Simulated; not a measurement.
Values are calculated unless marked as measured or tabulated.
Exchange energies: the exact (Fock) value of the Kohn-Sham orbitals and density-functional approximations, as 100 (|E| - |E exact|)/|E exact|, negative where the magnitude is too small. Species: Be [He] 2s2; S4+ [Ne] 3s2; Mo [Kr] 4d5 5s1. Level of theory: non-relativistic Kohn-Sham, LDA (Slater exchange, Perdew-Wang correlation), spin-polarised, spherical densities, point nucleus (a radial shooting solver on a logarithmic mesh with Libxc functionals). Every spin shell is full or empty, so the densities are truly spherical. Functionals are evaluated on that one density, not self-consistently.

functional             Be       S4+        Mo
exact (hartree)  -2.63650  -23.4550  -119.722
LDA                -13.13     -8.17     -5.16
B88                 -0.15     +0.06     +0.09
PBEsol              -5.36     -3.53     -2.36
RPBE                +0.69     +0.11     -0.16
PW86                +0.76     +0.62     -0.04
WC                  -3.07     -1.60     -0.87
AM05               -10.31     -7.09     -4.77
APBE                +0.63     +0.68     +0.41
MS2                 +0.61     +0.15     -0.47
Tao-Mo              +0.65     -0.07     -0.71
TASK                -2.10     -3.09     -2.30
MVS                 -0.33     -0.31     +0.07

Run times: 3 timed runs behind this took 0.12 to 0.28 s of wall time each, on one thread (processor not recorded).
